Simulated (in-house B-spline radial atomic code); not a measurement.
Radial electron density of Es9+, [Rn] 5f4. Method: Dirac-Kohn-Sham relativistic LDA, spherical fractional occupations, Fermi nucleus of rms radius 5.85048 fm. Calculated with a B-spline radial code for spherical atoms.

Columns: r (bohr), 4πr²n(r) (electrons per bohr), bar.

```
 0.00025    5.306 #
 0.00031    7.242 ##
0.000385    9.816 ##
0.000477    13.15 ###
0.000591    17.49 ####
0.000733     23.1 #####
0.000908    30.19 #######
 0.00113     39.3 #########
  0.0014    50.29 ###########
 0.00173    63.31 ##############
 0.00214    78.52 ##################
 0.00266    95.89 ######################
 0.00329    113.8 ##########################
 0.00408    131.4 ##############################
 0.00506    146.5 #################################
 0.00627    156.6 ####################################
 0.00777    159.9 ####################################
 0.00964      156 ####################################
  0.0119    147.6 ##################################
  0.0148    139.9 ################################
  0.0184    140.8 ################################
  0.0227    154.2 ###################################
  0.0282    176.4 ########################################
  0.0349    193.1 ############################################
  0.0433    190.5 ###########################################
  0.0537    171.2 #######################################
  0.0665      159 ####################################
  0.0825    172.4 #######################################
   0.102    191.7 ############################################
   0.127    177.8 #########################################
   0.157    138.4 ################################
   0.195    124.6 ############################
   0.241    141.1 ################################
   0.299    132.4 ##############################
   0.371    87.91 ####################
    0.46    56.31 #############
    0.57    49.27 ###########
   0.706    41.02 #########
   0.875     27.6 ######
    1.08    18.36 ####
    1.34    11.64 ###
    1.67     5.25 #
    2.07    1.418 
    2.56   0.2021 
    3.17  0.01289 
    3.93 0.0003067 
    4.88 2.103e-06
```

On this grid the curve has 4 maxima, near 0.00777, 0.0349, 0.102, 0.241 bohr.

The 6p3/2 radial function P(r) = rR(r), positive near the nucleus, with its small component Q(r) (sign convention: Q ≈ (P' + κP/r)/2c):

| r (bohr) | P | Q |
| --- | --- | --- |
| 0.000733 | 0.001153 | -0.0002158 |
| 0.00113 | 0.002533 | -0.0004749 |
| 0.00173 | 0.005437 | -0.001022 |
| 0.00266 | 0.01157 | -0.002182 |
| 0.00408 | 0.02389 | -0.004534 |
| 0.00627 | 0.04753 | -0.009127 |
| 0.00964 | 0.08875 | -0.01741 |
| 0.0148 | 0.1489 | -0.03047 |
| 0.0227 | 0.2084 | -0.04653 |
| 0.0349 | 0.2022 | -0.05663 |
| 0.0537 | 0.03643 | -0.04365 |
| 0.0825 | -0.2367 | -0.001648 |
| 0.127 | -0.2271 | 0.03266 |
| 0.195 | 0.2581 | 0.01159 |
| 0.299 | 0.3023 | -0.02209 |
| 0.46 | -0.4709 | -0.003902 |
| 0.706 | -0.2719 | 0.01511 |
| 1.08 | 0.8573 | 0.0003841 |
| 1.67 | 0.8487 | -0.006994 |
| 2.56 | 0.1968 | -0.002019 |
| 3.93 | 0.008283 | -9.12e-05 |

Run time: the run behind this needed 1.9 s (wall time) on one thread (processor not recorded).
